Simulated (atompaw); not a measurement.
## Plane-wave convergence, PAW (atompaw) potential for Fr

```json
{
  "Element": "Fr",
  "Generator": "atompaw 4.2.0.5",
  "Type": "PAW",
  "Functional": "LDA (PW92)",
  "Relativity": "scalar-relativistic",
  "Frozen core": "[Xe] 4f14 5d10",
  "Valence charge": "9",
  "Reference configuration": "6s2 6p6 6d0 7s0.5 7p0.5",
  "Partial waves": "6s (bound): rc 3.00 bohr; 7s (bound): rc 3.00 bohr; 6p (bound): rc 2.65 bohr; 7p (bound): rc 3.00 bohr; 6d (bound, empty): rc 3.00 bohr; 6d channel at 0.45 Ry: rc 3.00 bohr",
  "Local potential": "bessel scheme, radius 2.92 bohr",
  "Core correction": "smooth core density matched at 2.20 bohr",
  "Augmentation charge": "sinc compensation charge, radius 2.75 bohr; PAW radius 3.00 bohr; waves and projectors: custom rrkj gramschmidtortho"
}
```

The pseudo-atom Hamiltonian at the reference potential is diagonalised in spherical Bessel functions j_l(qr) that vanish at 20 bohr, with q² up to the cutoff. All-electron valence levels (Ry): 6s -2.1659, 7s -0.2022, 6p -0.9618, 7p -0.0755, 6d -0.0552.

Task: How do the lowest levels (Ry) of each channel move with the cutoff, and are there ghosts?

Result:

```json
{"cutoff (Ry)": "8", "s #1": "-2.1657", "s #2": "-0.2002", "p #1": "-0.9571", "p #2": "-0.0742", "d #1": "-0.0545", "f #1": "0.0533", "Σ f·Δε (mRy)": "29.9"}
{"cutoff (Ry)": "10", "s #1": "-2.1658", "s #2": "-0.2018", "p #1": "-0.9608", "p #2": "-0.0748", "d #1": "-0.0548", "f #1": "0.0533", "Σ f·Δε (mRy)": "6.0"}
{"cutoff (Ry)": "12", "s #1": "-2.1659", "s #2": "-0.2021", "p #1": "-0.9616", "p #2": "-0.0749", "d #1": "-0.0549", "f #1": "0.0533", "Σ f·Δε (mRy)": "1.1"}
{"cutoff (Ry)": "15", "s #1": "-2.1659", "s #2": "-0.2021", "p #1": "-0.9616", "p #2": "-0.0750", "d #1": "-0.0549", "f #1": "0.0533", "Σ f·Δε (mRy)": "0.7"}
{"cutoff (Ry)": "18", "s #1": "-2.1659", "s #2": "-0.2021", "p #1": "-0.9617", "p #2": "-0.0750", "d #1": "-0.0549", "f #1": "0.0533", "Σ f·Δε (mRy)": "0.5"}
{"cutoff (Ry)": "21", "s #1": "-2.1659", "s #2": "-0.2022", "p #1": "-0.9617", "p #2": "-0.0750", "d #1": "-0.0549", "f #1": "0.0533", "Σ f·Δε (mRy)": "0.1"}
{"cutoff (Ry)": "400", "s #1": "-2.1660", "s #2": "-0.2022", "p #1": "-0.9617", "p #2": "-0.0750", "d #1": "-0.0549", "f #1": "0.0533", "Σ f·Δε (mRy)": "0.0"}
```

Result: no extra level below or beside the all-electron valence levels (s, p, d, f tested); 10 mRy is reached at 10 Ry and 1 mRy at 15 Ry.

Time and hardware: the atompaw run behind this needed 14 s of wall time on one thread (processor not recorded).
